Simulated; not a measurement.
The carbon ion C2+, 4 electrons, occupied as [He] 2s1 2p1 (not the ground configuration). Calculated with a radial shooting solver on a logarithmic mesh with Libxc functionals: scalar-relativistic Kohn-Sham, PBEsol, spin-polarised, spherical densities, finite nucleus; open shells are filled with parallel spins first; Fermi nuclear charge, rms radius 2.4702 fm.

Local quantities along the radius. ELF = 1/(1 + alpha^2) is the electron localisation function; alpha = (tau - tau_W)/tau_unif compares the Pauli kinetic energy density with that of the uniform gas (summed over spins); -r V(r) is the screened charge that the Kohn-Sham potential of spin up presents (atomic units); s = |grad rho|/(2 (3 pi^2)^(1/3) rho^(4/3)) is the reduced gradient; r v_xc is r times the local exchange-correlation potential of spin up (hartree bohr). tau is taken from the large components.

| r (bohr) | ELF | alpha | -r V(r) | s | r v_xc |
|---|---|---|---|---|---|
| 0.00837 | 1.000 | 0.001073 | 5.945 | 0.4076 | -0.05605 |
| 0.01022 | 1.000 | 0.001104 | 5.929 | 0.4092 | -0.06488 |
| 0.01249 | 1.000 | 0.001143 | 5.910 | 0.4117 | -0.07549 |
| 0.01525 | 1.000 | 0.001195 | 5.886 | 0.4151 | -0.08820 |
| 0.01878 | 1.000 | 0.001265 | 5.855 | 0.4200 | -0.1040 |
| 0.02293 | 1.000 | 0.001355 | 5.819 | 0.4261 | -0.1221 |
| 0.02801 | 1.000 | 0.001473 | 5.775 | 0.4338 | -0.1433 |
| 0.03421 | 1.000 | 0.001634 | 5.721 | 0.4437 | -0.1681 |
| 0.04179 | 1.000 | 0.001856 | 5.654 | 0.4561 | -0.1966 |
| 0.05104 | 1.000 | 0.002172 | 5.575 | 0.4719 | -0.2291 |
| 0.06234 | 1.000 | 0.002636 | 5.479 | 0.4919 | -0.2653 |
| 0.07676 | 1.000 | 0.003384 | 5.360 | 0.5185 | -0.3065 |
| 0.09375 | 1.000 | 0.004556 | 5.226 | 0.5516 | -0.3484 |
| 0.1145 | 1.000 | 0.006572 | 5.074 | 0.5947 | -0.3909 |
| 0.1399 | 1.000 | 0.01031 | 4.902 | 0.6515 | -0.4315 |
| 0.1708 | 1.000 | 0.01789 | 4.715 | 0.7277 | -0.4667 |
| 0.2086 | 0.999 | 0.03502 | 4.516 | 0.8312 | -0.4922 |
| 0.2548 | 0.994 | 0.07867 | 4.307 | 0.9730 | -0.5035 |
| 0.3138 | 0.957 | 0.2129 | 4.082 | 1.172 | -0.4966 |
| 0.3832 | 0.722 | 0.6198 | 3.862 | 1.400 | -0.4754 |
| 0.4681 | 0.260 | 1.686 | 3.642 | 1.538 | -0.4476 |
| 0.5717 | 0.119 | 2.726 | 3.413 | 1.277 | -0.4112 |
| 0.6983 | 0.231 | 1.825 | 3.299 | 0.7094 | -0.4955 |
| 0.8529 | 0.592 | 0.8297 | 3.213 | 0.4946 | -0.6111 |
| 1.042 | 0.820 | 0.4693 | 3.095 | 0.6130 | -0.6848 |
| 1.283 | 0.879 | 0.3710 | 2.959 | 0.8849 | -0.7184 |
| 1.567 | 0.869 | 0.3876 | 2.809 | 1.278 | -0.6874 |
| 1.913 | 0.795 | 0.5075 | 2.635 | 1.908 | -0.5840 |
| 2.337 | 0.589 | 0.8346 | 2.473 | 3.012 | -0.4561 |
| 2.854 | 0.246 | 1.749 | 2.393 | 5.167 | -0.3890 |
| 3.486 | 0.042 | 4.805 | 2.328 | 9.996 | -0.3271 |
| 4.258 | 0.003 | 18.09 | 2.206 | 22.45 | -0.2056 |

On this mesh the ELF has minima near r = 0.57 bohr, which separate the shells, and maxima near 1.4 (0.88).

The calculation behind this took 0.1 s on one thread (processor not recorded).
